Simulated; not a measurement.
Values are calculated unless marked as measured or tabulated.
Task: A nucleus of charge 93.75 with 94 electrons, 94 electrons, occupied as [Rn] 5f6 7s2. Level of theory: scalar-relativistic Kohn-Sham, r2SCAN, spin-polarised, spherical densities, finite nucleus; open shells are filled with parallel spins first (spin-orbit coupling, left out, can overturn this in heavy ions); meta-GGA in the generalised Kohn-Sham scheme; Fermi nuclear charge, rms radius 5.8948 fm (a radial shooting solver on a logarithmic mesh with Libxc functionals). Some entries of the table are withheld. Estimate them.

orbital  occ.  eigenvalue (hartree)  r(max) (bohr)
1s down     1             -4465.423       0.007854
1s up       1             -4465.422       0.007854
2s down     1             -842.2315        0.04691
2s up       1             -842.2310        0.04691
2p down     3             -695.3981        0.04029
2p up       3             -695.3979        0.04029
3s up       1             -214.3876         0.1328
3s down     1             -214.3591         0.1328
3p up       3             -173.6684         0.1360
3p down     3             -173.6387         0.1360
3d up       5             -139.1663         0.1115
3d down     5             -139.1439         0.1115
4s up       1             -55.41515         0.2956
4s down     1             -55.40146         0.2957
4p up       3             -42.07392         0.3166
4p down     3             -42.06497         0.3166
4d up       5             -28.90071         0.3196
4d down     5             -28.88977         0.3196
4f up       7             -15.09576         0.2773
4f down     7             -15.07216         0.2774
5s up       1             -12.32432         0.6135
5s down     1             -12.24165         0.6120
5p up       3              -8.19520         0.6818
5p down     3              -8.07682         0.6795
5d up       5              -3.87710         0.7679
5d down     5              -3.72536         0.7648
6s up       1              -1.78873          1.306
6s down     1              -1.64990          1.314
6p up       3              -0.80450          1.567
6p down     3              -0.70534          1.586
7s up       1                   (1)          3.605
7s down     1                   (2)          3.888
5f up       6              -0.02632          1.003

Result: 
(1) 7s up eigenvalue (hartree): -0.10020
(2) 7s down eigenvalue (hartree): -0.08333

Timing: the calculation behind this took 0.77 s of wall time on one thread (processor not recorded).
